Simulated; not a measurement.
Program: an electronic-structure code.

Input:

```yaml
crystal:
  periodic: [false, false, false]
  atoms:
    - { symbol: C, position_ang: [0.556315, 1.468068, -0.113289] }
    - { symbol: C, position_ang: [0.639705, 0.021419, 0.369163] }
    - { symbol: C, position_ang: [2.001982, -0.590503, 0.050186] }
    - { symbol: Si, position_ang: [-0.780967, -1.04256, -0.331655] }
    - { symbol: Al, position_ang: [-2.985121, -0.101068, 0.220446] }
    - { symbol: H, position_ang: [1.374099, 2.068666, 0.299375] }
    - { symbol: H, position_ang: [0.62752, 1.529051, -1.204651] }
    - { symbol: H, position_ang: [-0.381318, 1.953582, 0.179024] }
    - { symbol: H, position_ang: [0.510682, 0.01409, 1.460063] }
    - { symbol: H, position_ang: [2.811448, 0.001532, 0.492557] }
    - { symbol: H, position_ang: [2.090793, -1.611416, 0.432062] }
    - { symbol: H, position_ang: [2.175478, -0.626412, -1.030539] }
    - { symbol: H, position_ang: [-0.642233, -2.427645, 0.200058] }
    - { symbol: H, position_ang: [-0.603653, -1.132306, -1.809497] }
    - { symbol: H, position_ang: [-3.70188, 0.928592, -0.741353] }
    - { symbol: H, position_ang: [-3.71565, -0.475789, 1.57235] }
basis:
  gaussian: { orbitals: def2-SVP }
hamiltonian:
  xc: { name: BHLYP }
  dispersion: d4
neb:
  order_check: false
  images: 7
  f_tol: 0.03
  max_iterations: 8
  final_atoms:
    - { symbol: C, position_ang: [0.58022957, 1.47765001, 0.06106124] }
    - { symbol: C, position_ang: [0.62486277, -0.01028955, 0.40166012] }
    - { symbol: C, position_ang: [2.00041729, -0.60650381, 0.11274344] }
    - { symbol: Si, position_ang: [-0.76169331, -0.96829488, -0.48186991] }
    - { symbol: Al, position_ang: [-3.0079847, -0.13056877, 0.05373381] }
    - { symbol: H, position_ang: [0.72825082, 1.64581884, -1.01143095] }
    - { symbol: H, position_ang: [-0.37280593, 1.93754498, 0.34169343] }
    - { symbol: H, position_ang: [1.37021068, 2.02563572, 0.58631126] }
    - { symbol: H, position_ang: [0.42201283, -0.11956491, 1.47555568] }
    - { symbol: H, position_ang: [2.78469804, -0.07068285, 0.65951202] }
    - { symbol: H, position_ang: [2.05754521, -1.66019357, 0.39948478] }
    - { symbol: H, position_ang: [2.24378478, -0.54183026, -0.95318688] }
    - { symbol: H, position_ang: [-0.66991299, -2.40980849, -0.1081101] }
    - { symbol: H, position_ang: [-0.52054611, -0.90373531, -1.9527479] }
    - { symbol: H, position_ang: [-4.27341199, -0.57930015, -0.78759946] }
  initial_path: idpp
```

Command:

```bash
$ dft run input.yaml --threads 2 --pin off --max-ram 3072MiB --backend cpu --events-out ev --progress --plain --runs-dir out
```

Q: What happens when this is run?

A: The input was rejected before any iteration.

```
Error: invalid value for `neb.final_atoms`: lists 15 atoms but crystal.atoms has 16 — the final endpoint must contain the same atoms in the same order
```

The BHLYP-D4/def2-SVP path search behind this (16 atoms in its input) lasted 0.02 s of wall time on 2 threads of Arm Neoverse V2. The host was shared, so the time is rough. The program was a development build.
